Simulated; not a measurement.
Xe I, 54 electrons, occupied as [Kr] 4d10 5s2 5p4 4f2 (not the ground configuration).

All-electron calculation, scalar-relativistic Kohn-Sham, exchange-only B88, spin-polarised, spherical densities, finite nucleus; open shells are filled with parallel spins first (spin-orbit coupling, left out, can overturn this in heavy ions); Fermi nuclear charge, rms radius 4.7859 fm. Program: a radial shooting solver on a logarithmic mesh with Libxc functionals.

Energy parts (hartree):
part                    energy
total              -7444.00564
kinetic             7830.40923
electron-nucleus  -17994.63037
Hartree             2904.25654
exchange            -184.04104

Orbitals (lengths in bohr, moments of r in powers of bohr):
orbital  occ.  eigenvalue (hartree)   <1/r>      <r>
1s up       1             -1263.770   58.11  0.02666
1s down     1             -1263.767   58.11  0.02666
2s up       1             -197.0964   13.33   0.1146
2s down     1             -197.0950   13.33   0.1146
2p up       3             -176.9257   12.73   0.1003
2p down     3             -176.9231   12.73   0.1003
3s up       1             -40.68917   4.791   0.3064
3s down     1             -40.68626   4.791   0.3064
3p up       3             -34.17439   4.552   0.3044
3p down     3             -34.17109   4.552   0.3044
3d up       5             -24.50675   4.311   0.2809
3d down     5             -24.50365   4.311   0.2809
4s up       1              -7.73257   1.953   0.7166
4s down     1              -7.72519   1.952   0.7165
4p up       3              -5.66899   1.791   0.7649
4p down     3              -5.66109   1.792   0.7644
4d up       5              -2.66214   1.512   0.8771
4d down     5              -2.64989   1.517   0.8736
4f up       2              -0.01717  0.1350    9.899
5s up       1              -1.18328  0.7277    1.796
5s down     1              -1.11360  0.7338    1.788
5p up       3              -0.72316  0.6120    2.109
5p down     1              -0.64981  0.6114    2.120

The highest occupied level is 4f up at -0.467 eV. The spin density at the nucleus is -2.635 e/bohr^3 (1s -0.388, 2s 0.106, 3s 0.046, 4s 0.159, 5s -2.559).

Timing: the calculation behind this took 0.33 s (wall time) on one thread (processor not recorded).
